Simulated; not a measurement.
The same path of CH₆B₂ClFSi (12 atoms, charge 0, multiplicity 1) was run twice with different band settings. The coordinate that changes most is the dihedral F5–B4–Si6–H11.

All numbers below come from RKS PBE-D4/STO-3G.

Relaxed end points:

```xyz
12
Properties=species:S:1:pos:R:3
C 0.900 -1.795 -0.073
B 0.025 -0.753 -0.875
Cl -1.376 -1.401 -1.816
B 0.138 0.913 -0.758
F 0.771 1.692 -1.629
Si -0.760 1.714 0.846
H 0.497 -1.873 0.960
H 0.876 -2.812 -0.505
H 1.954 -1.472 0.026
H 0.165 1.708 1.974
H -1.923 0.934 1.246
H -1.190 3.091 0.639
```

```xyz
12
Properties=species:S:1:pos:R:3
C 1.105 -1.680 -0.080
B -0.026 -0.836 -0.791
Cl -1.468 -1.746 -1.394
B -0.119 0.833 -0.844
F 0.242 1.579 -1.883
Si -0.822 1.704 0.822
H 0.807 -1.857 0.976
H 1.244 -2.677 -0.537
H 2.079 -1.158 -0.055
H -1.707 0.812 1.557
H -1.547 2.940 0.556
H 0.289 2.030 1.708
```

Common settings: movable images 5; climbing image yes; spring 5.0 eV/Å²; start path through a guess of the saddle point; force threshold 0.05 eV/Å; iteration limit 60; end points relaxed.

| run | optimiser |
| --- | --- |
| 1 | quadratic models (default) |
| 2 | fire |

(1) What does each run give, and how far can it be trusted?

Results:

(1) Run 1: converged after 40 iterations, highest image 0.004 eV above the first end. The top lies less than 8 meV above the higher end, about what the thresholds resolve: that end is a shoulder or a very shallow well. A vibrational analysis at the climbing image gives no mode beyond 40i cm⁻¹: the surface is too flat there to confirm a saddle point.
Run 2: converged after 38 iterations, highest image 0.188 eV above the first end. The order of the stationary point at the top wasn't checked. Another band between the same ends, with other settings, climbed to 0.00 eV only, so this may not be the lowest route.
Limits of this set-up: minimal basis.

Wall time of the runs: PBE-D4/STO-3G relaxation (2 runs, 12 atoms), 57 s each; PBE-D4/STO-3G vibrational analysis, 2.1 min; PBE-D4/STO-3G path search (2 runs, 12 atoms), 7.5 to 8.2 min each. They ran on one thread (processor not recorded). Launch command: `dft run input.yaml --threads 1 --pin off --max-ram 2048MiB --backend cpu --events-out ev --progress --plain --runs-dir out`. This isn't a like-for-like benchmark. The program was a development build.
